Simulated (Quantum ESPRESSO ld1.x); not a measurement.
No+, configuration [Rn] 5f14 7s(up 0.625, down 0.375) (fractional occupations, a model configuration). Calculated with ld1.x of Quantum ESPRESSO 7.5: scalar-relativistic Kohn-Sham, LDA (Slater exchange, VWN5 correlation), spin-polarised, spherical densities, point nucleus.

Unscreened Slater integrals over Kohn-Sham orbitals (cm^-1). They are taken over the spin-up orbitals.

F0(7s,7s): 58882
F0(7s,5f): 74747
G3(7s,5f): 3915.4
F0(7s,6p): 72183
G1(7s,6p): 8111.5
F0(7s,6s): 74038
G0(7s,6s): 2673.8
F0(5f,5f): 191040
F2(5f,5f): 93313
F4(5f,5f): 60621
F6(5f,5f): 44430
F0(5f,6p): 145240
F2(5f,6p): 61315
G2(5f,6p): 38888
G4(5f,6p): 28576
F0(5f,6s): 173450
G3(5f,6s): 52451
F0(6p,6p): 126690
F2(6p,6p): 68757
F0(6p,6s): 141020
G1(6p,6s): 83589
F0(6s,6s): 164060

The calculation behind this took 2.1 s of wall time on one thread (processor not recorded).
